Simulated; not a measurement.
Si(OMe)2H2 (C2H8O2Si). Total charge 0; singlet. Geometry PBE0-D4/def2-SVP; atoms count from 1.

Cartesian coordinates in Å:
```
Si 0.233 -1.092 0.408
O 0.908 0.286 1.036
C 0.194 1.277 1.723
H -0.456 0.852 2.511
H -0.443 1.871 1.042
H 0.908 1.962 2.206
O -0.801 -0.784 -0.850
C -0.407 -0.279 -2.096
H 0.455 -0.831 -2.516
H -0.129 0.789 -2.037
H -1.247 -0.375 -2.801
H -0.606 -1.774 1.430
H 1.392 -1.902 -0.056
```

Question: Estimate the Mulliken populations from the PBE0/def2-TZVP orbitals of the program.

Answer: 
| atom | charge (e) |
| --- | --- |
| Si1 | 0.48 |
| O2 | -0.35 |
| C3 | -0.21 |
| H4 | 0.12 |
| H5 | 0.12 |
| H6 | 0.13 |
| O7 | -0.35 |
| C8 | -0.21 |
| H9 | 0.12 |
| H10 | 0.12 |
| H11 | 0.13 |
| H12 | -0.05 |
| H13 | -0.05 |
Mulliken values depend strongly on the basis.

Question: And the Mayer bond orders between heavy atoms (over 0.3)?

Answer: Si1–O2 1.18 (1.66 Å); Si1–O7 1.18 (1.66 Å); O2–C3 0.96 (1.40 Å); O7–C8 0.96 (1.40 Å).
